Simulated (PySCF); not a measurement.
Cost against size for one kind of job: PySCF, GIAO PBE0/pcSseg-1 NMR shielding, non-relativistic, gas phase; work: shieldings, charges and field gradients. Hardware: Arm Neoverse V2, one thread (shared host). The host was shared with other jobs, so the times are rough.

```
           species (SMILES)  atoms  electrons  basis functions  SCF cycles  wall time
                   F[SiH2-]      4         26               51          11      1.6 s
               C=[CH][AlH2]      8         30               83          12      3.0 s
          [C]=C=C=C=C=C=[C]      7         42              119          15      5.7 s
   C[C@@H](F)[CH2][GeH2][F]     14         76              166          11          ?
           N#Cc1ccc(C=O)cc1     15         68              195          16       24 s
C[N](C)[Al]([N](C)C)[N](C)C     28         88              267          12       65 s
```

Question: Estimate the withheld figures.

Answer: `C[C@@H](F)[CH2][GeH2][F]`: 20 s.

Question: With all rows, how does the wall time grow with the number of basis functions N?

Answer: A straight line through log(time) against log(N) has slope 2.3 between N = 51 and 267, and the rows scatter about it by a factor of about 1.3 (standard error of the fit). This is a fit to these rows, whose iteration counts differ, not the method's formal scaling.

Question: Which species took longest, and how many times the shortest run?

Answer: `C[N](C)[Al]([N](C)C)[N](C)C`, at 65 s: about 41 times the shortest (1.6 s).
